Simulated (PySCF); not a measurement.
An unknown shows these calculated signals:

¹H NMR (600 MHz, computed): δ 4.09 (m, 1H), 4.08 (m, 1H), 3.41 (m, 1H), 3.12 (m, 1H), 2.44 (m, 1H), 2.05 (m, 1H), 1.45 (d, 3H).

¹³C{¹H} NMR (computed): δ 205.1 (C), 96.3 (CH), 79.9 (CH), 68.7 (CH2), 44.7 (CH2), 20.0 (CH3).

Theory: structure optimised with PBE0-D3(BJ)/def2-SVP, GIAO PBE0/pcSseg-1 shieldings, in PySCF 2.14 (no relativistic terms, no solvent model, single conformer, fast rotation and ring inversion assumed for equivalent nuclei).

Shifts are taken against calculated references (same method and geometry level): ¹H (σref 31.27), ¹³C (σref 184.41) vs TMS.

Q: Which of these does the molecule contain: an amide, a ketone, a benzene ring, an S-methyl group?

A: 
- An amide: no.
- A ketone: yes (δC 205.1).
- A benzene ring: no.
- An S-methyl group: no.

The data belong to SMILES C[C@@H]1OCCC(=O)[C@H]1F, C$_{6}$H$_{9}$FO$_{2}$; they needn't prove each group on their own.

Carbon signals by region: 1 in the far downfield region (above 160 ppm), 3 at 50–100 ppm, 2 below 50 ppm. Above 160 ppm: 205.1, ketone carbonyl carbon.

Splittings by ¹⁹F in the carbon and heteronuclear signals aren't shown, as no couplings were computed. Shifts are as computed. Against solution values, carbons near 30 ppm lie about +2 ppm off and those near 130 ppm about +5 ppm. Of 1211 compounds with measured shifts, 218 miss one by over three times the rms of a fit or turn the order of signals round; such compounds aren't used in these exercises. No couplings were computed; multiplicities are counted from neighbouring protons, with m where these are inequivalent, close in shift, in a saturated or five-membered ring or joined by F or P, and br s for small geminal =CH2 splittings.

The PBE0/pcSseg-1 NMR shielding run behind this (18 atoms in its input) took 52 s of wall time on one thread of Arm Neoverse N1, with a peak memory of 0.94 GiB. The host was shared, so the time is rough.
